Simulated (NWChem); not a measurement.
```
         SMILES          formula  geometry optimised at
-  ------------  ---------------  ---------------------
A        C[Si]O  CH4OSi, singlet    PBE-D3(BJ)/def2-SVP
B   [MgH][SiH3]           MgSiH4    PBE-D3(BJ)/def2-SVP
C  [Cl][AlH][I]           AlHICl          PBE0/def2-SVP
D           ClI              ICl    PBE-D3(BJ)/def2-SVP
```

Rank by lowest singlet excitation energy, lowest first, as NWChem gives it at B3LYP/def2-SVPD, TDA; def2 core potentials past Kr. Flexible species stand in one conformer each, which need not be the lowest.

D (2.38 eV), A (3.56 eV), B (4.53 eV), C (4.80 eV)
